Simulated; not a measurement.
Species: CH2BO, SMILES `[BH-]C=O` (charge -1, multiplicity 3).

**Question.** Give a relaxed geometry from PBE0-D3(BJ)/def2-TZVPD.

**Answer.** One answer among several that fit: the end point of this relaxation (other conformers can exist; outside a Z-matrix the atoms follow the SMILES, hydrogens last).
Z-matrix (Å, degrees):
```
C
O 1 1.2587
H 1 1.1235 2 115.64
B 1 1.5175 3 116.94 2 179.91
H 4 1.2081 1 129.03 3 -179.88
```
